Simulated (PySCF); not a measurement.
B(H)2(Me)(HOMe) (C₂H₉BO), SMILES BC.CO (of its parts, which are bonded in the computed structure), neutral, multiplicity 1.

The structure is a stationary point at PBE-D3(BJ)/def2-SVP. The structure was generated by enumeration; whether it is a known compound was not checked.

Two levels are set side by side: PBE/def2-TZVP (PySCF) and CAM-B3LYP/def2-TZVP (PySCF). Same geometry, gas phase. Differences are taken from unrounded values.

```
quantity                     CAM-B3LYP    PBE  PBE minus CAM-B3LYP
---------------------------  ---------  -----  -------------------
orbital gap (eV)                 10.15   5.56                -4.59
highest occupied level (eV)      -9.18  -6.36                 2.82
lowest empty level (eV)           0.97  -0.81                -1.77
dipole moment (D)                 4.47   4.37                -0.10
mean polarisability (bohr³)       49.2   51.5                  2.4
```

PBE's occupied levels lie high since its potential decays too fast outside the molecule; exact exchange lowers them and widens the gap. PBE's more diffuse valence density responds more strongly to a field. Differences between two approximate levels are no errors against the true value.

Rough cost on one machine, each run with all the roots and properties that it gave: CAM-B3LYP against PBE within a factor of 2.
